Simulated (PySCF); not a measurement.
Isomers of C5H10O4, one GFN2-xTB conformer each. Single-point energies are computed at PBE0/pcSseg-1 (PySCF, gas phase, no added dispersion term), electronic only.

Question: Rank them by PBE0/pcSseg-1 energy, lowest first (kJ/mol).
A. `[CH3:1][O:2][C@@H:3]([CH3:4])[O:5][CH2:6][C:7](=[O:8])[OH:9]` with C1–O2–C3–C4 177°, O2–C3–O5–C6 119°, C3–O5–C6–C7 71°, O5–C6–C7–O8 -10°, C6–C7–O9–H 180°
B. `[CH3:1][CH2:2][O:3][CH:4]1[O:5][CH2:6][O:7][CH2:8][O:9]1` with C1–C2–O3–C4 176°, C2–O3–C4–O5 -174°, O3–C4–O5–C6 -176°, C4–O5–C6–O7 56°, O5–C6–O7–C8 -56°, C6–O7–C8–O9 56°

Answer: A (0.0), B (64.6).

As drawn, the lower has a C=O bond, an O–H bond and a C(=O)–O unit, which the higher lacks. GFN2-xTB itself gives, in the same order: 21.9, 0.0. GFN2-xTB puts CCOC1OCOCO1 lowest instead.

Question: Which frontier levels, dipoles and rotational constants go with these structures?

Answer: 
```json
{"SMILES": "CO[C@@H](C)OCC(=O)O", "HOMO (eV, PBE0/pcSseg-1)": "-7.64", "LUMO (eV)": "0.03", "dipole (D)": "3.19", "A, B, C (MHz)": "2949, 953.5, 782.2"}
{"SMILES": "CCOC1OCOCO1", "HOMO (eV, PBE0/pcSseg-1)": "-8.09", "LUMO (eV)": "1.52", "dipole (D)": "2.79", "A, B, C (MHz)": "4595, 920.1, 804.0"}
```

Timing: of two timed runs behind this (PBE0/pcSseg-1 NMR shielding; inputs of 19 atoms), the shorter took 27 s of wall time and the longer 75 s, on one thread of Arm Neoverse N1 (where recorded). Some hosts were shared with other jobs, which can slow a run.
